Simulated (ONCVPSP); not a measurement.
**aluminium (Al): ONCV pseudisation with PBE, scalar-relativistic reference atom.**

The input file (ONCVPSP 4.0.1):

```
# ATOM AND REFERENCE CONFIGURATION
# atsym  z   nc   nv     iexc    psfile
  Al 13.00    3    2        4      upf
#
#   n    l    f
    1    0    2.00
    2    0    2.00
    2    1    6.00
    3    0    2.00
    3    1    1.00
#
# PSEUDOPOTENTIAL AND OPTIMIZATION
# lmax
    2
#
#   l,   rc,      ep,       ncon, nbas, qcut
    0    0.60    0.00    4    8   12.00
    1    1.95    0.00    4    7    4.60
    2    1.60    0.03    4    7    7.10
#
# LOCAL POTENTIAL
# lloc, lpopt,  rc(5),   dvloc0
    4    2    0.60    0.00
#
# VANDERBILT-KLEINMAN-BYLANDER PROJECTORs
# l, nproj, debl
    0    2    3.90
    1    3    3.50
    2    1    1.00
#
# MODEL CORE CHARGE
# icmod, fcfact, rcfact
    1    0.70    0.00
#
# LOG DERIVATIVE ANALYSIS
# epsh1, epsh2, depsh
   -2.00    5.00    0.02
#
# OUTPUT GRID
# rlmax, drl
    6.00    0.01
#
# TEST CONFIGURATIONS
# ncnf
    4
# nvcnf
#   n    l    f
    2
    3    0    2.00
    3    1    0.00
#
    2
    3    0    1.00
    3    1    0.00
#
    2
    3    0    2.00
    3    1    0.50
#
    2
    3    0    1.00
    3    1    2.00
#
```

Command:

```bash
oncvpsp.x < Al.dat > Al.out
```

The program printed (shortened: citation, most of the input echo, consistency checks and plot data are left out):

```
[... start of the log left out ...]
         0.00001     0.00027      108.56

   Wellstate for l =  2  n =  3
     eigenvalue =   0.0300
     asymptotic potential =   0.5300
     half-point radius = 38.3408

Calculating optimized projector #   1

 for l=   2

    Fraction of norm inside rc  0.001435
    Optimizing pswf for qcut=   7.09 a_B^-1,  ecut=  25.15 Ha
    Residual kinetic energy error=  9.10D-08 Ha

    Energy error per electron        Cutoff
         Ha          eV             Ha
         0.01000     0.27211        0.39
         0.00100     0.02721        2.16
         0.00010     0.00272        8.04
         0.00001     0.00027       15.13

Construct Vanderbilt / Kleinmman-Bylander projectors

B matrix Hermiticity error, ll=   0
   1   2    1.2536E-04

  Orthonormal projector coefficients  1.0082E+03  1.2070E+01

B matrix Hermiticity error, ll=   1
   1   2   -8.4732E-05
   1   3    2.7937E-05
   2   3    1.9855E-04

  Orthonormal projector coefficients  1.1622E+01  4.0935E+00  4.9148E-01
oncvpsp: lschvkbb ERROR   1   0 100
```

The run stopped because the bound-state solver with the separable projectors failed.

The run took about 2.1 s on one core of a shared server CPU.
